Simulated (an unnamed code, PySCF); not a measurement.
Gas-phase reaction R1 + 2 R2 → P1, each structure at its B3LYP-D3(BJ)/def2-TZVP stationary point, reached from a drawn start (curvature not checked).
R1, F2H2 (SMILES F.F) (charge 0, multiplicity 1):
```xyz
4

F     -1.48751    -0.75922     0.00000
H     -0.80583    -0.12384     0.00000
F      0.78378     0.73055     0.00000
H      1.50956     0.15251     0.00000
```
P1, F4H4 (SMILES F.F.F.F) (charge 0, multiplicity 1):
```xyz
8

F     -3.7252    -0.7777     0.0000
H     -2.9866    -0.2019     0.0000
F     -1.5401     0.7189     0.0000
H     -0.7358     0.2238     0.0000
F      0.6869    -0.5875     0.0000
H      1.5035    -0.1174     0.0000
F      3.0061     0.6195     0.0000
H      3.7913     0.1224     0.0000
```
R2: HF (SMILES F), charge 0, multiplicity 1.

P less R. No zero-point or thermal terms. One arrangement of each flexible species, with no search for the lowest. No counterpoise correction.

Correlated levels freeze the cores.

The values were computed with the unnamed code; PySCF for the D3/D4 terms. Each number belongs to the level named beside it.

Total energies in hartree:

| structure | PBE/def2-TZVPPD | B3LYP-D3(BJ)/def2-TZVPPD | CCSD(T)/aug-cc-pVTZ |
|---|---|---|---|
| R1 | -200.800856 | -200.998405 | -200.706764 |
| P1 | -401.616177 | -402.011183 | -401.427225 |
| R2 | -100.396644 | -100.495381 | -100.349563 |

Work out the reaction energy at each level in kJ/mol (1 hartree = 2625.49964 kJ/mol), and say how far PBE/def2-TZVPPD lies from CCSD(T)/aug-cc-pVTZ.


- PBE/def2-TZVPPD: (-401.616177) − (-200.800856) − 2 × (-100.396644) = -0.022033 hartree = -57.8 kJ/mol
- B3LYP-D3(BJ)/def2-TZVPPD: (-402.011183) − (-200.998405) − 2 × (-100.495381) = -0.022016 hartree = -57.8 kJ/mol
- CCSD(T)/aug-cc-pVTZ: (-401.427225) − (-200.706764) − 2 × (-100.349563) = -0.021335 hartree = -56.0 kJ/mol
PBE/def2-TZVPPD less CCSD(T)/aug-cc-pVTZ: -1.8 kJ/mol. CCSD(T)/aug-cc-pVTZ is the level counted from, the highest shown, and no exact or measured value.
